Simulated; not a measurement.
A structure relaxed at PBE-D4/def2-SVP, charge 0, singlet:

Cartesian coordinates in Å:
```
F -6.6393 4.0150 -1.1417
C -5.7760 3.0030 -1.0630
C -6.2169 1.7022 -1.4009
F -7.4809 1.5318 -1.7868
C -5.3443 0.6003 -1.3327
F -5.7976 -0.6055 -1.6619
C -4.0285 0.8322 -0.9127
C -3.5868 2.1355 -0.5744
C -4.4514 3.2348 -0.6485
F -4.0763 4.4731 -0.3425
C -2.1871 2.0074 -0.1918
N -1.4538 3.0448 0.1762
C -0.1722 2.9303 0.4823
N 0.5962 1.7824 0.5052
C 1.8814 2.1334 0.8708
N 2.9326 1.3422 1.0068
C 2.8737 0.0427 0.7677
N 1.7751 -0.7005 0.3812
C 2.1756 -2.0148 0.2362
N 1.4413 -3.0530 -0.1276
C 0.1608 -2.9378 -0.4383
N -0.6179 -1.7968 -0.4203
C -1.8922 -2.1405 -0.8285
N -2.9443 -1.3499 -0.9612
C -2.8845 -0.0499 -0.7251
N -1.7969 0.6862 -0.2963
C -1.9416 -3.5649 -1.1294
C -2.9707 -4.4032 -1.5767
F -4.2030 -3.9692 -1.8228
C -2.6738 -5.7657 -1.7658
F -3.6211 -6.6054 -2.1819
C -1.3755 -6.2699 -1.5190
F -1.1426 -7.5677 -1.7110
C -0.3412 -5.4242 -1.0768
F 0.8658 -5.9375 -0.8590
C -0.6410 -4.0700 -0.8822
C 3.5965 -2.1287 0.5363
C 4.4800 -3.2154 0.5363
F 4.1063 -4.4526 0.2243
C 5.8206 -2.9732 0.8891
F 6.6981 -3.9758 0.9121
C 6.2621 -1.6721 1.2252
F 7.5408 -1.4921 1.5541
C 5.3741 -0.5804 1.2172
F 5.8299 0.6269 1.5368
C 4.0387 -0.8253 0.8731
C 1.9520 3.5719 1.0890
C 3.0006 4.4232 1.4598
F 4.2353 3.9908 1.6963
C 2.7192 5.7961 1.5883
F 3.6812 6.6455 1.9470
C 1.4205 6.2999 1.3431
F 1.2019 7.6073 1.4788
C 0.3704 5.4436 0.9631
F -0.8351 5.9577 0.7390
C 0.6510 4.0767 0.8432
Mn -0.1117 -0.0747 0.4360
N -0.4777 -0.3202 1.8645
```

Give its formula, name or SMILES and point group.

MnN hexadecafluorophthalocyanine (MnC₃₂N₉F₁₆). Point group C4v (tolerance 0.1 Å).

Summarise the bond lengths by kind (pairs closer than 1.2 times the sum of covalent radii, bridged metal pairs left out).

32 × C–C 1.40 to 1.46 Å; 16 × C–N 1.32 to 1.38 Å; 16 × C–F 1.33 Å; 5 × Mn–N 1.49 to 1.99 Å. The metal has 5 neighbours: N 1.99 Å, N 1.99 Å, N 1.99 Å, N 1.99 Å, N 1.49 Å.

Single mean-field runs in def2-SVP are fitted with def2-universal-jkfit.

Cost: the PBE-D4/def2-SVP relaxation behind this (58 atoms in its input) took 63 s of wall time on one NVIDIA H100 GPU, with 4 threads of AMD EPYC 7R13. Launch command: `dft run in.yaml --threads 4 --pin off --events-out ev --progress --plain --max-ram 46080MiB --backend cuda --devices 0, --max-vram 37GiB`. The host and GPU were shared, so the time is rough. The program was a development build.
